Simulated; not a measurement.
HCl4Si2, charge +1, singlet, at a GFN2-xTB geometry (a state made from the parent by changing its charge). Base run: PBE0/STO-3G.

Here is a job for the program.
Input:
```yaml
crystal:
  periodic: [false, false, false]
  atoms:
    - {symbol: Cl, position_ang: [2.91864049, -1.07438102, -0.35666217]}
    - {symbol: Si, position_ang: [1.63398962, 0.38433247, -0.41856512]}
    - {symbol: Si, position_ang: [-0.72661439, 0.20053712, 0.10363308]}
    - {symbol: Cl, position_ang: [-0.83600653, -0.38331981, 2.01377507]}
    - {symbol: Cl, position_ang: [-1.48067734, -1.15103895, -1.16368360]}
    - {symbol: Cl, position_ang: [-1.47930803, 2.02886454, -0.18581842]}
    - {symbol: H, position_ang: [2.21172068, 1.66970491, -0.82033669]}
basis:
  gaussian:
    orbitals: STO-3G
hamiltonian:
  xc: pbe0
total_charge: 1
```

The bond that is stretched is that between atoms 7 and 2. A test that says stable can miss a lower solution.

Each row names what was changed in the base input (with any setting that the change needs).

```csv
change,ΔE vs base (kcal/mol),<S^2>,stability test says
base,0.000,0.000,minimum (restricted orbitals)
spin_polarized = on; lower_state_search = off,0.000,0.000,undecided (no full test)
spin_polarized = on; lower_state_search = standard,0.000,0.000,minimum
bond × 1.25,23.16,0.000,minimum (restricted orbitals)
spin_polarized = on; lower_state_search = off; bond × 1.25,23.16,0.000,undecided (no full test)
spin_polarized = on; lower_state_search = standard; bond × 1.25,23.16,0.000,minimum
bond × 1.5,62.27,0.000,minimum (restricted orbitals)
spin_polarized = on; lower_state_search = off; bond × 1.5,62.27,0.000,undecided (no full test)
spin_polarized = on; lower_state_search = standard; bond × 1.5,62.27,0.000,minimum
bond × 1.8,101.6,0.000,minimum (restricted orbitals)
spin_polarized = on; lower_state_search = off; bond × 1.8,101.6,0.000,undecided (no full test)
spin_polarized = on; lower_state_search = standard; bond × 1.8,88.4,0.731,minimum
bond × 2.2,132.0,0.000,minimum (restricted orbitals)
spin_polarized = on; lower_state_search = off; bond × 2.2,132.0,0.000,undecided (no full test)
spin_polarized = on; lower_state_search = standard; bond × 2.2,97.1,0.936,minimum
bond × 3.0,149.0,0.000,minimum (restricted orbitals)
spin_polarized = on; lower_state_search = off; bond × 3.0,99.6,1.001,undecided (no full test)
spin_polarized = on; lower_state_search = standard; bond × 3.0,99.6,1.001,minimum
```

Where a bond breaks into two radicals, a solution with restricted orbitals usually stops being the lowest and lies too high; an unrestricted one lies lower at the price of spin contamination, which <S^2> shows.
